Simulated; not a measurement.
`[GeH3][Br]` + `NC(=O)S` → `O=C(S)[NH][GeH3]` + HBr at 500 K and 1 bar (ligand exchange at a Ge–Br bond).

Gas-phase electronic energies from the program, PBE0-D4/def2-TZVP geometries. CCSD(T)/CBS adds triple-zeta CCSD(T) − MP2 to the extrapolated MP2 energy (def2 sets, frozen cores). For Br, Ge outer-core shells are correlated without core-valence functions, which leaves a few kJ/mol of doubt a bond. Scalar relativity is left out up to krypton. Each species was taken in one conformer, which may not be the lowest.

```
           species  CCSD(T)/CBS energy (Eh)  H − E (kJ/mol)  S (J/(mol·K))
      `[GeH3][Br]`              -4651.26096            88.8          308.7
         `NC(=O)S`               -567.51398           153.0          341.4
`O=C(S)[NH][GeH3]`              -2644.83638           204.0          426.1
               HBr              -2573.91920            30.5          213.7
```

H − E and S are ideal-gas, rigid-rotor, harmonic terms from PBE0-D4/def2-TZVP, for one conformer and one mirror image of each species. 1 Eh = 2625.50 kJ/mol, R = 8.31446 J/(mol·K).

Q: By hand: ΔE, ΔH, ΔS and ΔG.

A: ΔE = (-2644.83638) + (-2573.91920) − (-4651.26096) − (-567.51398) = 0.01936 Eh = 50.8 kJ/mol. Δ(H − E) = 204.0 + 30.5 − 88.8 − 153.0 = -7.3, so ΔH = 43.5 kJ/mol. ΔS = 426.1 + 213.7 − 308.7 − 341.4 = -10.3 J/(mol·K). ΔG = 43.5 − 500 × (-10.3)/1000 = 48.6 kJ/mol.

Q: By hand: the equilibrium constant, and the temperature at which ΔG would vanish if ΔH and ΔS stayed fixed.

A: log₁₀ K = −ΔG/(RT ln 10) = -5.1. ΔH and −TΔS have one sign here, so there is no such temperature.

The number of gas molecules stays the same, so ΔS is small and ΔH decides. A doubt of 5 kJ/mol in ΔE shifts log₁₀ K by 0.5 here. Other conformers and mirror images would add mixing entropy, several J/(mol·K) or more a flexible species. These are equilibria of isolated gas molecules and say nothing of rates. Largest T1 diagnostic: 0.015 (customary marks: 0.02 for closed shells, 0.045 for open ones).

ΔS is within the doubt of such terms, so its sign, and with it that verdict, could turn.

Wall times of runs on species here (2 to 10 atoms): PBE0-D4/def2-TZVP relaxation (4 runs), 2.5 to 35 s each; PBE0-D4/def2-TZVP vibrational analysis (4 runs), 3.5 s to 3.6 min each. They ran on 2 to 4 threads of various AMD EPYC and Arm Neoverse processors (where recorded). Some hosts were shared, so the times are rough. The program was a development build.
